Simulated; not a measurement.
Task: Excited configurations of neutral bohrium: one electron is placed in a higher orbital outside [Rn] 5f14 6d4 7s2. The ground configuration is [Rn] 5f14 6d5 7s2. Method: Dirac Kohn-Sham, PBE, spin-unpolarised, spherical densities, point nucleus; open shells are shared between the two j in proportion to 2j + 1; computed with a radial shooting solver on a logarithmic mesh with Libxc functionals. Excitation = E - E(ground); binding = E(ion) - E, where the ion is the core of charge +1; n* = 1/sqrt(2 binding) in atomic units, and the quantum defect is n - n*. Eigenvalue and <r> are those of j = l + 1/2.

| outer orbital | excitation (eV) | binding (eV) | n* | quantum defect | eigenvalue (eV) | <r> (bohr) |
|---|---|---|---|---|---|---|
| 6f | 7.689 | 0.917 | 3.852 | 2.148 | -0.431 | 17.10 |
| 7d | 7.033 | 1.573 | 2.941 | 4.059 | -0.709 | 10.67 |
| 7f | 7.967 | 0.639 | 4.616 | 2.384 | -0.366 | 28.79 |

Estimate the row for 7p.

Result: excitation (eV) 3.776; binding (eV) 4.830; n* 1.678; quantum defect 5.322; eigenvalue (eV) -1.800; <r> (bohr) 4.865. The Delta-SCF ionisation energy is 8.606 eV (NIST Atomic Spectra Database: 7.7 eV, semi-empirical). Self-interaction in the functional shifts the binding energies and quantum defects, so they are the method's values and not measured ones. Spin polarisation and multiplet splitting are left out, so open shells lie too high by an amount that depends on their filling. Sharing an open shell by 2j + 1 raises it above the true ground level by a part of the spin-orbit splitting, which enters the differences from NIST.

Beside tabulated values, note that spin-unpolarised runs miss the spin-polarisation part of the exchange energy of open shells.

Run times: 6 timed runs behind this needed 0.25 to 0.37 s of wall time each (median 0.3 s), on one thread (processor not recorded).
